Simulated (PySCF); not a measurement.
- σ from GIAO-PBE0/pcSseg-1
- GFN2-xTB structure
- run in PySCF 2.14
- equivalent nuclei averaged, non-relativistic Hamiltonian, no solvent model, one conformer

Chemical shifts δ = σref − σ; ¹H and ¹³C against TMS, all at this level. Shifts are as computed. Against solution values, carbons near 30 ppm lie about +3 ppm off and those near 130 ppm about +5 ppm. Of 1211 compounds with measured shifts, 218 miss one by over three times the rms of a fit or turn the order of signals round; such compounds aren't used in these exercises.

Question: Order these molecules by the shift of their most deshielded carbon, lowest δ first.
A. C=CC#C/C=C/C#CC(C)C
B. C[C@@H]1OC(=O)C(=O)O[C@@H]1C
C. CCc1ccpc(F)p1
D. C#Cc1cc(C)ccc1CC

Answer: A (136.0 ppm, terminal =CH2 carbon), D (152.4 ppm, substituted aromatic carbon), B (158.7 ppm, ester carbonyl carbon), C (256.2 ppm, aromatic carbon bearing fluorine).

Question: How many ¹³C and ¹H signals does each give (equivalence by symmetry and fast rotation, but not about amide C–N or C=N bonds)? `C=CC#C/C=C/C#CC(C)C`, `C[C@@H]1OC(=O)C(=O)O[C@@H]1C`, `CCc1ccpc(F)p1`, `C#Cc1cc(C)ccc1CC`

Answer: C=CC#C/C=C/C#CC(C)C: 10 C, 7 H; C[C@@H]1OC(=O)C(=O)O[C@@H]1C: 3 C, 2 H; CCc1ccpc(F)p1: 6 C, 4 H; C#Cc1cc(C)ccc1CC: 11 C, 7 H.

Timing: 4 timed runs behind this (PBE0/pcSseg-1 NMR shielding; inputs of 16 to 23 atoms) took 51 s to 2.3 min of wall time each, on one thread (processor not recorded).
